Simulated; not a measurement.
**Nudged elastic band run: BH5MgSn**

The input (input.yaml):

```yaml
crystal:
  periodic: [false, false, false]
  atoms:
    - { symbol: B, position_ang: [-1.101903, 1.093482, -1.016218] }
    - { symbol: Sn, position_ang: [0.602588, 0.444864, 0.282624] }
    - { symbol: Mg, position_ang: [0.500434, -2.252674, 0.924039] }
    - { symbol: H, position_ang: [-2.140071, 1.452029, -0.536301] }
    - { symbol: H, position_ang: [-1.032273, 1.009282, -2.209875] }
    - { symbol: H, position_ang: [0.627617, 1.368337, 1.732637] }
    - { symbol: H, position_ang: [2.099394, 0.781599, -0.493532] }
    - { symbol: H, position_ang: [0.444215, -3.896939, 1.316636] }
basis:
  gaussian: { orbitals: def2-SVP }
hamiltonian:
  xc: { name: BHLYP }
neb:
  order_check: false
  images: 5
  f_tol: 0.03
  max_iterations: 60
  final_atoms:
    - { symbol: B, position_ang: [-1.10176669, 1.09195858, -1.01577262] }
    - { symbol: Sn, position_ang: [0.60426814, 0.44631338, 0.28261872] }
    - { symbol: Mg, position_ang: [0.49985227, -2.25100389, 0.92203535] }
    - { symbol: H, position_ang: [-1.03266025, 1.00695102, -2.20965217] }
    - { symbol: H, position_ang: [-2.14062462, 1.44843865, -0.53540925] }
    - { symbol: H, position_ang: [0.6294242, 1.36790123, 1.7334762] }
    - { symbol: H, position_ang: [2.10083981, 0.78437015, -0.49261467] }
    - { symbol: H, position_ang: [0.44066814, -3.89494913, 1.31532844] }
  initial_path:
    images:
      - { positions_ang: [[-1.101903, 1.093482, -1.016218], [0.602588, 0.444864, 0.282624], [0.500434, -2.252674, 0.924039], [-2.140071, 1.452029, -0.536301], [-1.032273, 1.009282, -2.209875], [0.627617, 1.368337, 1.732637], [2.099394, 0.781599, -0.493532], [0.444215, -3.896939, 1.316636]] }
      - { positions_ang: [[-1.07214887, 1.21775499, -1.06234933], [0.37782995, 0.26132856, 0.19957264], [0.53085068, -2.32110088, 0.92329698], [-1.79339736, 1.81697489, -0.6028247], [-1.20269846, 1.07519346, -2.19171076], [0.41834766, 1.11955908, 1.68871929], [1.93633247, 0.59262693, -0.41944195], [0.80488494, -3.76235702, 1.46474783]] }
      - { positions_ang: [[-1.04239475, 1.34202797, -1.10848065], [0.15307189, 0.07779311, 0.11652128], [0.56126736, -2.38952776, 0.92255496], [-1.44672373, 2.18192078, -0.66934841], [-1.37312393, 1.14110492, -2.17354652], [0.20907833, 0.87078116, 1.64480158], [1.77327095, 0.40365486, -0.34535189], [1.16555487, -3.62777504, 1.61285965]] }
      - { positions_ang: [[-1.01264062, 1.46630096, -1.15461198], [-0.07168616, -0.10574233, 0.03346992], [0.59168404, -2.45795464, 0.92181295], [-1.10005009, 2.54686667, -0.73587211], [-1.54354939, 1.20701638, -2.15538228], [-0.00019101, 0.62200324, 1.60088387], [1.61020942, 0.21468278, -0.27126184], [1.52622481, -3.49319307, 1.76097148]] }
      - { positions_ang: [[-1.04234931, 1.34152017, -1.10833219], [0.15363194, 0.07827624, 0.11651952], [0.56107345, -2.38897106, 0.92188708], [-1.07758681, 2.03356145, -1.22713213], [-1.74257447, 1.28749047, -1.61539127], [0.20968073, 0.87063591, 1.64508131], [1.77375288, 0.40457857, -0.34504611], [1.16437259, -3.62711175, 1.6124238]] }
      - { positions_ang: [[-1.072058, 1.21673937, -1.06205241], [0.37895004, 0.26229481, 0.19956912], [0.53046286, -2.31998747, 0.92196121], [-1.05512353, 1.52025624, -1.71839215], [-1.94159955, 1.36796456, -1.07540026], [0.41955247, 1.11926857, 1.68927875], [1.93729635, 0.59447436, -0.41883039], [0.80252037, -3.76103044, 1.46387612]] }
      - { positions_ang: [[-1.10176669, 1.09195858, -1.01577262], [0.60426814, 0.44631338, 0.28261872], [0.49985227, -2.25100389, 0.92203535], [-1.03266025, 1.00695102, -2.20965217], [-2.14062462, 1.44843865, -0.53540925], [0.6294242, 1.36790123, 1.7334762], [2.10083981, 0.78437015, -0.49261467], [0.44066814, -3.89494913, 1.31532844]] }
```

Command:

```bash
$ dft run input.yaml --threads 1 --pin off --max-ram 2048MiB --backend cpu --events-out ev --progress --plain --runs-dir out
```

Output, in part (warnings, iteration lines, the closing report on the highest movable image, with atoms numbered from 0):

```
NEB end point (image 0): max|allowed force component| = 3.618e-3 eV/Å (the criterion of neb.relax_end_points is 1.000e-2)
NEB end point (image 6): max|allowed force component| = 5.985e-3 eV/Å (the criterion of neb.relax_end_points is 1.000e-2)
NEB iter   1: max|band force component| = 4.807e1 eV/Å  barrier→ = 11.8678 eV  barrier← = 11.8678 eV  Δτ_max = 0.2000 Å  (181 SCF iters)
NEB iter   2: max|band force component| = 1.302e1 eV/Å  barrier→ = 5.1420 eV  barrier← = 5.1420 eV  Δτ_max = 0.1989 Å  (150 SCF iters)
NEB iter   3: max|band force component| = 7.124e0 eV/Å  barrier→ = 2.6391 eV  barrier← = 2.6391 eV  Δτ_max = 0.1959 Å  (149 SCF iters)
NEB iter   4: max|band force component| = 2.840e0 eV/Å  barrier→ = 0.8817 eV  barrier← = 0.8817 eV  Δτ_max = 0.1950 Å  (152 SCF iters)
NEB iter   5: max|band force component| = 1.183e0 eV/Å  barrier→ = 0.3212 eV  barrier← = 0.3212 eV  Δτ_max = 0.2000 Å  (153 SCF iters)
NEB iter   6: max|band force component| = 5.776e-1 eV/Å  barrier→ = 0.1782 eV  barrier← = 0.1782 eV  Δτ_max = 0.2000 Å  (157 SCF iters)
NEB iter   7: max|band force component| = 3.262e-1 eV/Å  barrier→ = 0.1312 eV  barrier← = 0.1312 eV  CI = image 3  Δτ_max = 0.1143 Å  (151 SCF iters)
NEB iter   8: max|band force component| = 2.001e-1 eV/Å  barrier→ = 0.1224 eV  barrier← = 0.1224 eV  CI = image 3  Δτ_max = 0.0904 Å  (152 SCF iters)
NEB iter   9: max|band force component| = 1.432e-1 eV/Å  barrier→ = 0.1206 eV  barrier← = 0.1206 eV  CI = image 3  Δτ_max = 0.2000 Å  (153 SCF iters)
NEB iter  10: max|band force component| = 8.411e-1 eV/Å  barrier→ = 0.1243 eV  barrier← = 0.1243 eV  CI = image 3  Δτ_max = 0.1010 Å  (144 SCF iters)
NEB iter  11: max|band force component| = 1.175e-1 eV/Å  barrier→ = 0.1191 eV  barrier← = 0.1191 eV  CI = image 3  Δτ_max = 0.0561 Å  (144 SCF iters)
NEB iter  12: max|band force component| = 2.569e-2 eV/Å  barrier→ = 0.1190 eV  barrier← = 0.1190 eV  CI = image 3  Δτ_max = 0.0000 Å  (267 SCF iters)
Total energy: -12026.92012106 eV, -441.9811623096 hartree
Atom 0 at    -1.023193     1.141240    -1.132393 Å, force    -0.010611     0.010222    -0.010310 eV/Å
Atom 1 at     0.428108     0.339087     0.426054 Å, force    -0.004189    -0.001131    -0.000520 eV/Å
Atom 2 at     0.666881    -2.382785     0.836752 Å, force    -0.000340     0.000232    -0.000705 eV/Å
Atom 3 at    -1.129361     2.325049    -1.293326 Å, force     0.001640    -0.017449     0.003691 eV/Å
Atom 4 at    -1.702195     0.426266    -1.815915 Å, force     0.009155     0.008074     0.006393 eV/Å
Atom 5 at     0.005401     1.158438     1.884652 Å, force     0.003157     0.000584    -0.000991 eV/Å
Atom 6 at     1.947670     1.044680     0.013217 Å, force     0.000292     0.000502     0.001184 eV/Å
Atom 7 at     0.806689    -4.051996     1.080969 Å, force     0.000897    -0.001032     0.001258 eV/Å
Dipole moment:    -0.076854    -0.141775    -0.071286 e Å
```

It converged. A vibrational analysis at the climbing image gives one clearly imaginary mode, 172i cm⁻¹: a first-order saddle point.

Final band (atoms are numbered from 1 in the order of the input):

```json
{"image": "0", "path coordinate (Å)": "0.00", "energy (eV)": "0.000", "dihedral H4–B1–Sn2–Mg3 (°)": "88"}
{"image": "1", "path coordinate (Å)": "0.73", "energy (eV)": "0.030", "dihedral H4–B1–Sn2–Mg3 (°)": "119"}
{"image": "2", "path coordinate (Å)": "1.47", "energy (eV)": "0.088", "dihedral H4–B1–Sn2–Mg3 (°)": "151"}
{"image": "3", "path coordinate (Å)": "2.20", "energy (eV)": "0.119", "dihedral H4–B1–Sn2–Mg3 (°)": "179"}
{"image": "4", "path coordinate (Å)": "2.95", "energy (eV)": "0.089", "dihedral H4–B1–Sn2–Mg3 (°)": "-152"}
{"image": "5", "path coordinate (Å)": "3.70", "energy (eV)": "0.030", "dihedral H4–B1–Sn2–Mg3 (°)": "-120"}
{"image": "6", "path coordinate (Å)": "4.45", "energy (eV)": "0.000", "dihedral H4–B1–Sn2–Mg3 (°)": "-87"}
```

Time of the run: 3.2 min on 1 thread of Intel(R) Xeon(R) Platinum 8488C (Sapphire Rapids), on a shared host, peak memory 0.19 GiB.
